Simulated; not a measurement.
Frontier orbitals of C2H5FSe, SMILES `FCC[SeH]`.

Charge 0, multiplicity 1. Correlated methods include outer-core shells of Se, which these sets cover unevenly. Scalar relativity is left out up to krypton. All single points use the PBE0-D4/def2-TZVP geometry. It is one conformer, not always the lowest. Basis def2-TZVPP, the Gaussian-basis code of the program.

Orbital energies of one run (eV). Highest occupied ones, from the top: -6.50, -8.94, -9.31, -9.89, -10.42, -11.75, -12.78, -13.73, -14.00, -17.02, -19.02, -22.02, -33.03, -57.85. Empty: -0.55, 0.28, 1.65, 1.73, 2.11, 2.56.

(1) Which functional gave them?
A. HSE06 (plane-wave form)
B. r2SCAN
C. BHLYP
D. ωB97X-V

Answers

(1) A. HOMO energies: HSE06 -6.50, r2SCAN -5.98, BHLYP -7.94, ωB97X-V -9.25 eV.

Wall-clock times of runs on this molecule (9 atoms): PBE0-D4/def2-TZVPP single point, 2.4 s; PBE0-D4/def2-TZVP vibrational analysis, 99 s. They ran on 4 threads (processor not recorded). The program was a development build.
